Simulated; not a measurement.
Species: Md25+. Configuration: [Xe] 4f14 5d8.

Calculated with a radial shooting solver on a logarithmic mesh with Libxc functionals: scalar-relativistic Kohn-Sham, PBE, spin-unpolarised, spherical densities, point nucleus.

Energy parts (hartree):
total: -35422.8078
kinetic: 43862.0075
electron-nucleus: -89870.0913
Hartree: 11120.1689
exchange-correlation: -534.8929

Orbitals (lengths in bohr, moments of r in powers of bohr; r(90%) holds 90 % of the orbital's charge):
orbital,occ.,eigenvalue (hartree),r(90%),<r^4>,<r^2>
1s,2,-5414.630,0.0221,1.158e-07,0.0001975
2s,2,-1069.691,0.0776,0.00001511,0.002916
2p,6,-857.7959,0.0779,0.00001547,0.002775
3s,2,-295.3334,0.188,0.0005314,0.01874
3p,6,-237.8094,0.201,0.0006920,0.02103
3d,10,-195.5824,0.190,0.0005421,0.01768
4s,2,-95.97690,0.391,0.01014,0.08441
4p,6,-77.21145,0.431,0.01487,0.1014
4d,10,-61.07358,0.454,0.01799,0.1090
4f,14,-44.95103,0.452,0.01739,0.1012
5s,2,-38.86573,0.755,0.1438,0.3242
5p,6,-32.45694,0.842,0.2224,0.4023
5d,8,-26.40284,0.933,0.3296,0.4853
6s,0,-20.54943,1.31,1.338,1.005
6p,0,-17.92714,1.45,1.996,1.227

The highest occupied level is 5d at -718.46 eV. For comparison, the ionisation energy in NIST's Atomic Spectra Database is 723 eV (theoretical). In exact Kohn-Sham theory the highest level is minus the ionisation energy, but local and semilocal functionals leave it too shallow, through self-interaction and a potential that decays too fast; potentials with the right tail come closer.

Beside tabulated values, note that spin-unpolarised runs miss the spin-polarisation part of the exchange energy of open shells, and scalar-relativistic runs lack spin-orbit coupling.

Cost: the calculation behind this took 0.18 s (wall time) on one thread (processor not recorded).
